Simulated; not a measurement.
Cost and result up the ladder for Mo(CH)(OtBu)3 (C₁₃H₂₈MoO₃) (45 atoms). Charge 0, multiplicity 1. Geometry: PBE-D4/def2-SVP.

```xyz
45

Mo    0.134    0.141    0.220
C    -0.673   -0.600   -1.140
H    -1.183   -1.068   -1.999
O    -0.437    1.934    0.282
C    -1.307    2.815   -0.461
C    -2.730    2.246   -0.429
C    -1.235    4.169    0.257
C    -0.785    2.921   -1.899
H    -3.436    2.908   -0.970
H    -2.749    1.245   -0.905
H    -3.080    2.141    0.618
H    -1.573    4.066    1.307
H    -1.877    4.919   -0.248
H    -0.192    4.546    0.265
H    -0.794    1.922   -2.380
H     0.256    3.302   -1.904
H    -1.413    3.609   -2.501
O     1.983   -0.002   -0.101
C     2.867   -0.577   -1.088
C     2.553    0.037   -2.457
C     4.287   -0.216   -0.631
C     2.658   -2.097   -1.101
H     3.226   -0.371   -3.238
H     1.505   -0.184   -2.742
H     2.681    1.138   -2.425
H     4.408    0.884   -0.585
H     5.043   -0.625   -1.331
H     4.483   -0.628    0.379
H     1.613   -2.334   -1.389
H     2.848   -2.520   -0.094
H     3.343   -2.587   -1.822
O    -0.392   -0.821    1.751
C    -1.245   -1.940    2.079
C    -2.683   -1.595    1.675
C    -0.742   -3.181    1.332
C    -1.123   -2.120    3.598
H    -3.378   -2.420    1.934
H    -3.020   -0.676    2.195
H    -2.737   -1.418    0.582
H    -0.790   -3.010    0.237
H    -1.357   -4.070    1.579
H     0.311   -3.396    1.605
H    -1.448   -1.199    4.122
H    -0.070   -2.325    3.877
H    -1.751   -2.965    3.947
```

The program on 2 threads of AMD EPYC 7R13 on a shared host and a share (18 GiB) of an NVIDIA H100 80GB HBM3. Times are rough, and most runs start from the orbitals of an earlier one. No level here is sound enough to serve as a yardstick. Binding counts from free atoms at the same level (Mo septet, C triplet, H doublet, O triplet; other spins of the atoms weren't run), without zero-point energy or a counterpoise term.

In the def2 sets Mo takes a core potential; there is no spin–orbit coupling. B3LYP takes the VWN-RPA correlation. Single mean-field runs in def2-TZVP are fitted with def2-universal-jkfit.

Run but left out: HF/STO-3G (restricted singlet, unstable in another Hartree–Fock run and untested here); MP2/def2-SVP (restricted singlet, unstable towards broken spin symmetry).

```json
{"level": "PBE-D4/def2-SVP", "functions": "395", "wall time": "8.5 s", "binding energy per atom (eV)": "4.38", "remarks": "restricted SCF unstable in HF"}
{"level": "PBE0-D4/def2-SVP", "functions": "395", "wall time": "10 s", "binding energy per atom (eV)": "4.28", "remarks": "restricted SCF unstable in HF"}
{"level": "BLYP-D4/def2-TZVP (with forces)", "functions": "704", "wall time": "11 s", "binding energy per atom (eV)": "4.24", "remarks": "restricted SCF unstable in HF"}
{"level": "r2SCAN0-D4/def2-TZVP", "functions": "704", "wall time": "12 s", "binding energy per atom (eV)": "4.15", "remarks": "restricted SCF unstable in HF"}
{"level": "PBE-D4/def2-TZVP (with forces)", "functions": "704", "wall time": "13 s", "binding energy per atom (eV)": "4.32", "remarks": "restricted SCF unstable in HF"}
{"level": "B3LYP-D4/def2-TZVP", "functions": "704", "wall time": "14 s", "binding energy per atom (eV)": "4.22", "remarks": "restricted SCF unstable in HF"}
{"level": "PBE0-D4/def2-TZVP", "functions": "704", "wall time": "16 s", "binding energy per atom (eV)": "4.23", "remarks": "restricted SCF unstable in HF"}
{"level": "r2SCAN-D4/def2-TZVP", "functions": "704", "wall time": "16 s", "binding energy per atom (eV)": "4.23", "remarks": "restricted SCF unstable in HF"}
```
